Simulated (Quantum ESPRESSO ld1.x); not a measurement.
The numbers below are computed, except where a source is named.
Input (ld1.x (Quantum ESPRESSO 7.5)):

```
 &input
    zed=87.0,
    iswitch=1,
    rel=0,
    dft='SLA-VWN',
    config='[He] 2s2 2p5',
    prefix='ld1',
    max_out_wfc=37,
    file_charge='ld1.rho',
 /
```

Command: `OMP_NUM_THREADS=1 ld1.x < ld1.in > ld1.out`

Standard output:

```
     Program LD1 v.7.5 starts

     --------------------------- All-electron run ----------------------------

     atomic number is 87.00
     dft =SLA-VWN   lsd =0 sic =0 latt =0  beta=0.20 tr2=1.0E-14
     Exchange-correlation= SLA-VWN
                           (   1   2   0   0   0   0   0)
     mesh =2009 r(mesh) =  99.29467 a.u. xmin = -7.00 dx = 0.00800
     1 Ry =  13.60569312 eV

     n l     nl                  e(Ry)          e(Ha)          e(eV)
     1 0     1S 1( 2.00)     -7147.7218     -3573.8609    -97249.7095
     2 0     2S 1( 2.00)     -1658.1168      -829.0584    -22559.8280
     2 1     2P 1( 5.00)     -1630.3127      -815.1563    -22181.5337

     final scf error:  1.1E-17 reached in   9 iterations

     Etot =  -27144.181807 Ry,  -13572.090904 Ha, -369315.407743 eV

     Ekin =   27142.060662 Ry,   13571.030331 Ha,  369286.548092 eV
     Encl =  -55502.871339 Ry,  -27751.435670 Ha, -755155.034890 eV
     Eh   =    1462.036997 Ry,     731.018498 Ha,   19892.026709 eV
     Exc  =    -245.408126 Ry,    -122.704063 Ha,   -3338.947655 eV

     normalization and overlap integrals

     s(1S/1S) =  1.000000  <r> =   0.0174  <r2> =    0.0004  r(max) =   0.0116
     s(1S/2S) = -0.000000
     s(2S/2S) =  1.000000  <r> =   0.0715  <r2> =    0.0060  r(max) =   0.0617
     s(2P/2P) =  1.000000  <r> =   0.0602  <r2> =    0.0044  r(max) =   0.0477

     ------------------------ End of All-electron run ------------------------
```

Run on one thread of a shared host, so times are rough (Intel(R) Xeon(R) Processor @ 2.60GHz): 0.26 s of CPU time, 1.1 s wall, 9 iterations on 2009 mesh points.
